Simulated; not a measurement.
C2H3F2NSi (`N=C1C(F)[SiH]1F`). Total charge 0; spin multiplicity 1.

```xyz
9

N     0.0258   -1.3219   -1.5072
C    -0.1618   -0.3678   -0.7082
C    -0.5367   -0.1494    0.7246
F    -0.4507   -1.1311    1.6644
Si    0.6531    1.1206    0.0168
F     0.1759    2.6349   -0.0487
H    -0.3071   -2.2059   -1.1081
H    -1.5138    0.3540    0.7627
H     2.1153    1.0665    0.2037
```

**Question.** List the harmonic frequencies (cm⁻¹, unscaled) at PBE0-D4/def2-TZVP. (An estimate is asked.)

**Answer.** The program gave: 153, 166, 181, 255, 305, 560, 632, 651, 697, 771, 832, 878, 949, 1029, 1163, 1238, 1337, 1754, 2275, 3032, 3401.

**Question.** Is this a minimum?

**Answer.** Yes, all 21 modes are real.

**Question.** Give the ideal-gas thermochemistry at 298.15 K and 1 bar (rigid rotor, harmonic oscillator; point group C1, symmetry number 1).

**Answer.** Zero-point energy 133.1 kJ/mol; H(298) − E = 152.6 kJ/mol; entropy 336.5 J/(mol·K), of which translation 167.1, rotation 115.0, vibration 54.4; G(298) − E = 52.3 kJ/mol.

**Question.** And at 400, 500, 600, 800 and 1000 K?

**Answer.** 
```json
{"T (K)": "400", "H − E (kJ/mol)": "163.9", "S (J/mol/K)": "368.9", "G − E (kJ/mol)": "16.4"}
{"T (K)": "500", "H − E (kJ/mol)": "176.7", "S (J/mol/K)": "397.4", "G − E (kJ/mol)": "-22.0"}
{"T (K)": "600", "H − E (kJ/mol)": "190.8", "S (J/mol/K)": "423.1", "G − E (kJ/mol)": "-63.0"}
{"T (K)": "800", "H − E (kJ/mol)": "221.8", "S (J/mol/K)": "467.6", "G − E (kJ/mol)": "-152.2"}
{"T (K)": "1000", "H − E (kJ/mol)": "255.5", "S (J/mol/K)": "505.1", "G − E (kJ/mol)": "-249.6"}
```

**Question.** Rotational constants (cm⁻¹)?

**Answer.** 0.1468, 0.07098, 0.05225.

Wall-clock times of runs on this molecule (9 atoms): PBE0-D4/def2-TZVP relaxation, 19 s; PBE0-D4/def2-TZVP vibrational analysis, 72 s. They ran on 4 threads of Intel Xeon 6975P-C. The hosts were shared with other jobs. The program was a development build.
